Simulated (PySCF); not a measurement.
All of these have the formula C6H7OP. Theory: TDDFT B3LYP/def2-SVPD, vertical, gas phase, core orbitals frozen in the response in PySCF. Geometries: GFN2-xTB; one conformer of each isolated species. Triplets are in the Tamm–Dancoff approximation. 'Strongest' means the level of largest summed f among the lowest 8 singlets; it needn't be the same kind of state in each.

Question: Rank by computed lowest triplet energy, lowest first.
A. `COc1ccpcc1`
B. `c1occ(C2CC2)p1`
C. `C/C=P/c1ccoc1`
D. `C/C=P\c1ccco1`
E. `C#C[P@]1(=O)C=CCC1`

Answer: D (2.46 eV), C (2.62 eV), A (3.12 eV), B (3.31 eV), E (4.29 eV).

```
            SMILES  T1 (eV)  S1 (eV)  strongest (eV)  LUMO (eV)  f (S1)    S1 mainly
     C/C=P\c1ccco1     2.46     4.22            4.22      -1.73   0.346    H→L (96%)
     C/C=P/c1ccoc1     2.62     4.21            4.99      -1.63   0.114    H→L (79%)
        COc1ccpcc1     3.12     4.54            4.85      -1.28   0.035  H→L+1 (74%)
    c1occ(C2CC2)p1     3.31     4.92            6.31      -1.06   0.041    H→L (66%)
C#C[P@]1(=O)C=CCC1     4.29     5.31            6.43      -1.21   0.003    H→L (92%)
```

H and L stand for HOMO and LUMO.

Timing: 5 timed runs behind this (TDDFT B3LYP/def2-SVPD; inputs of 15 atoms) needed 28 s to 2.1 min of wall time each (median 47 s), on one thread of Arm Neoverse V1 or Intel Xeon 6975P-C (where recorded). Some hosts were shared with other jobs.
